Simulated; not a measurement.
A nudged elastic band was laid between two geometries of CH6FNOSi (11 atoms, charge 0, multiplicity 1).

Computed with an electronic-structure code, RKS CAM-B3LYP-D4/6-31G*.

```json
{
 "movable images": "7",
 "climbing image": "yes",
 "spring": "5.0 eV/Å²",
 "optimiser": "quadratic models (default)",
 "start path": "through a guess of the saddle point",
 "force threshold": "0.03 eV/Å",
 "iteration limit": "60",
 "end points": "relaxed"
}
```

Initial state:

```xyz
11
Properties=species:S:1:pos:R:3
N -0.201 -1.377 1.511
C 0.377 -0.687 0.434
F 0.024 -1.243 -0.817
O -0.060 0.616 0.436
Si -0.094 1.533 -0.964
H -1.213 -1.291 1.487
H 0.064 -2.356 1.509
H 1.469 -0.757 0.470
H -1.226 1.182 -1.851
H -0.262 2.923 -0.489
H 1.185 1.400 -1.705
```

Final state:

```xyz
11
Properties=species:S:1:pos:R:3
N -0.218 -1.684 1.260
C 0.331 -0.837 0.272
F -0.065 -1.293 -0.970
O -0.102 0.483 0.385
Si -0.079 1.539 -0.912
H -1.220 -1.526 1.325
H 0.196 -1.484 2.165
H 1.425 -0.881 0.304
H -1.191 1.301 -1.860
H -0.225 2.884 -0.314
H 1.215 1.443 -1.635
```

Problem. What changes between the two ends?

Solution. No bond is made or broken. The height of N1 over the plane of its neighbours goes from 0.35 to -0.38 Å.

Problem. What energy profile does the band end with?

Solution. The run converged. The highest image is number 4 of 0 to 8, 14.2 kJ/mol above the first end and 8.3 kJ/mol above the last; the last end lies 5.9 kJ/mol above the first. A vibrational analysis at the climbing image gives one clearly imaginary mode, 511i cm⁻¹: a first-order saddle point.

```json
{"image": "0", "path coordinate (Å)": "0.00", "energy (kJ/mol)": "0.0", "height of N1 over the plane of its neighbours (Å)": "0.35"}
{"image": "1", "path coordinate (Å)": "0.15", "energy (kJ/mol)": "0.9", "height of N1 over the plane of its neighbours (Å)": "0.31"}
{"image": "2", "path coordinate (Å)": "0.29", "energy (kJ/mol)": "5.4", "height of N1 over the plane of its neighbours (Å)": "0.21"}
{"image": "3", "path coordinate (Å)": "0.44", "energy (kJ/mol)": "11.5", "height of N1 over the plane of its neighbours (Å)": "0.08"}
{"image": "4", "path coordinate (Å)": "0.58", "energy (kJ/mol)": "14.2", "height of N1 over the plane of its neighbours (Å)": "-0.06"}
{"image": "5", "path coordinate (Å)": "0.88", "energy (kJ/mol)": "9.9", "height of N1 over the plane of its neighbours (Å)": "-0.29"}
{"image": "6", "path coordinate (Å)": "1.18", "energy (kJ/mol)": "8.0", "height of N1 over the plane of its neighbours (Å)": "-0.34"}
{"image": "7", "path coordinate (Å)": "1.48", "energy (kJ/mol)": "6.4", "height of N1 over the plane of its neighbours (Å)": "-0.36"}
{"image": "8", "path coordinate (Å)": "1.78", "energy (kJ/mol)": "5.9", "height of N1 over the plane of its neighbours (Å)": "-0.38"}
```

Problem. What is the geometry of the highest image?

Solution. 
```xyz
11
Properties=species:S:1:pos:R:3
N -0.320 -1.491 1.301
C 0.366 -0.750 0.358
F 0.089 -1.165 -0.969
O -0.004 0.580 0.423
Si -0.089 1.522 -0.960
H -1.221 -1.168 1.610
H 0.130 -2.235 1.802
H 1.449 -0.882 0.457
H -1.256 1.205 -1.812
H -0.239 2.899 -0.435
H 1.160 1.429 -1.755
```

Problem. What are the harmonic wavenumbers there?

Solution. 511i, 58, 162, 207, 260, 450, 511, 623, 727, 748, 797, 958, 975, 994, 1014, 1072, 1242, 1288, 1389, 1484, 1659, 2290, 2305, 2305, 3100, 3670, 3794 cm⁻¹.

The band took 16 iterations and roughly 6 core-minutes.

The run took 3.2 min on 2 threads of AMD EPYC 9R14 (Zen 4), with other jobs on the host, peak memory 0.23 GiB.
